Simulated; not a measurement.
The gradient vanishes at this geometry of Cl4HSi2 (charge +1), reached from a start meant as [Cl4HSi2]+ (point group C1).

```xyz
7

Cl     2.3064    -1.4308    -0.4447
Si     1.1822     0.1426     0.0073
Si    -1.0655     0.0806    -0.3180
Cl    -0.1178    -0.2608     1.7637
Cl    -1.9718    -1.5934    -0.8714
Cl    -2.1910     1.7112    -0.2274
H      1.8974     1.3962     0.2853
```
Charge +1, spin multiplicity 1.

### Question
Is this stationary point a minimum or a saddle point for r2SCAN/def2-TZVP, unrestricted as run? Give the evidence from the Hessian.

### Answer
Minimum. Vibrational wavenumbers (cm⁻¹): 59, 93, 115, 150, 162, 184 (the lowest ones). No other multiplicity that converged ends lower. At this point <S²> = 0.00.
